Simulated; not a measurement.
Values are calculated unless marked as measured or tabulated.
Tl IV, 78 electrons, occupied as [Kr] 4d10 4f14 5s1.75 5p6 5d10 5f0.25 (fractional occupations, a model configuration). Code: a radial shooting solver on a logarithmic mesh with Libxc functionals. Model: non-relativistic Kohn-Sham, r2SCAN, spin-polarised, spherical densities, point nucleus; open shells are filled with parallel spins first (spin-orbit coupling, left out, can overturn this in heavy ions); meta-GGA in the generalised Kohn-Sham scheme; relativity is left out, which matters for an element this heavy.

Normalised radial functions P(r) = r R(r), r in bohr:

| r | 5s up | 6s down |
|---|---|---|
| 0.001623 | 0.0730 | 0.0287 |
| 0.002602 | 0.1077 | 0.0423 |
| 0.004205 | 0.1511 | 0.0593 |
| 0.006795 | 0.1912 | 0.0750 |
| 0.01098 | 0.1970 | 0.0773 |
| 0.01775 | 0.1139 | 0.0446 |
| 0.02845 | -0.0911 | -0.0358 |
| 0.04598 | -0.3108 | -0.1219 |
| 0.07431 | -0.1832 | -0.0713 |
| 0.1201 | 0.3551 | 0.1400 |
| 0.1941 | 0.2548 | 0.0956 |
| 0.3136 | -0.6299 | -0.2474 |
| 0.5028 | -0.0383 | 0.0243 |
| 0.8126 | 1.1808 | 0.3985 |
| 1.313 | 0.7614 | -0.2402 |
| 2.122 | 0.1207 | -0.7683 |
| 3.43 | 0.0033 | -0.4126 |
| 5.499 | 0.0000 | -0.0545 |
| 8.886 | 0.0000 | -0.0009 |
| 14.36 | 0.0000 | 0.0000 |

5s up: eigenvalue -136.75 eV, 4 radial nodes at r = 0.0238, 0.0888, 0.223, 0.509 bohr, <r> = 0.975 bohr, 90 % of the charge inside 1.39 bohr. 6s down (empty): eigenvalue -30.768 eV, 5 radial nodes at r = 0.0237, 0.0886, 0.221, 0.493, 1.15 bohr, <r> = 2.38 bohr, 90 % of the charge inside 3.40 bohr.

Run time: the calculation behind this took 0.26 s of wall time on one thread of Intel Xeon Platinum 8488C. The host was shared, so the time is rough.
